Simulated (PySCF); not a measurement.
Species: CH₉GeNSi.
SMILES with atom numbers: `[NH2:1][SiH2:2][CH2:3][GeH3:4]` (hydrogens: H5, H6 on N1; H7, H8 on Si2; H9, H10 on C3; H11, H12, H13 on Ge4)

Method: PySCF 2.14.0, PBE0-D3(BJ)/def2-SVP geometry optimisation, gas phase; density fitting, grid level 1; the optimiser is geomeTRIC in internal coordinates, started from a GFN2-xTB structure with every atom displaced at random (about 0.01 Å).

Step 0: E = -67045.1606 eV
```
atom  x, y, z in Å  |  force x, y, z in eV/Å
N1     -1.6406    0.7843   -0.3073   -1.511   1.854  -0.345
Si2    -1.1812   -0.8446   -0.2277    1.285  -0.154  -0.290
C3      0.6728   -0.8550   -0.5706    0.116   0.208   1.647
Ge4     1.6685    0.7082    0.1573   -1.445  -0.312  -0.200
H5     -1.3452    1.3582   -1.1008    0.047  -0.265   0.217
H6     -2.6229    1.0447   -0.1038    0.829  -0.249  -0.006
H7     -1.8110   -1.7534   -1.1910   -0.390  -0.502  -0.351
H8     -1.4742   -1.2552    1.1359   -0.204  -0.452   0.690
H9      0.8825   -0.9036   -1.6138    0.191  -0.089  -1.369
H10     1.1162   -1.7574   -0.1153    0.010  -0.021  -0.052
H11     1.3710    0.9192    1.6248   -0.122  -0.029   0.515
H12     3.1292    0.5563    0.0016    1.254  -0.242  -0.210
H13     1.2407    1.9814   -0.5609   -0.061   0.251  -0.247
```

Problem. Estimate the geometry and energy of step 1. (The exact step hangs on the optimiser's Hessian estimate; all steps are aligned on step 0, rigid shifts and turns removed.)

Solution. E = -67045.3497 eV, largest force 0.361 eV/Å
```
atom  x, y, z in Å  |  force x, y, z in eV/Å
N1     -1.6816    0.8497   -0.3595    0.257  -0.082  -0.131
Si2    -1.1293   -0.7956   -0.2503   -0.054  -0.202   0.000
C3      0.7196   -0.8619   -0.5687    0.030   0.108  -0.253
Ge4     1.6435    0.7005    0.1752    0.328   0.030   0.012
H5     -1.5324    1.3632   -1.2253   -0.065  -0.047   0.120
H6     -2.5841    1.0725    0.0374   -0.140   0.101   0.043
H7     -1.8333   -1.7563   -1.1743    0.049   0.024   0.013
H8     -1.4152   -1.2576    1.1463   -0.025   0.071  -0.034
H9      0.9489   -0.9226   -1.6527   -0.088   0.058   0.222
H10     1.1384   -1.7734   -0.1142   -0.015  -0.030   0.042
H11     1.2879    0.8841    1.6684    0.026  -0.019  -0.107
H12     3.1933    0.5056    0.0482   -0.356   0.047   0.042
H13     1.2502    1.9749   -0.6021    0.051  -0.060   0.032
```

The energy changes by -0.1891 eV. The first-order estimate −F·Δx gives -0.4893 eV and the mean of the old and new forces, exact on a quadratic surface, -0.2059 eV. The step makes an angle of 71° with the force vector and moves no atom by more than 0.225 Å.

What follows is the cost of the whole optimisation. Time: 61 s; peak memory 0.51 GiB. Hardware: one thread, Arm Neoverse V2 (aarch64), shared host with 192 logical CPUs at a one-minute load of 115.
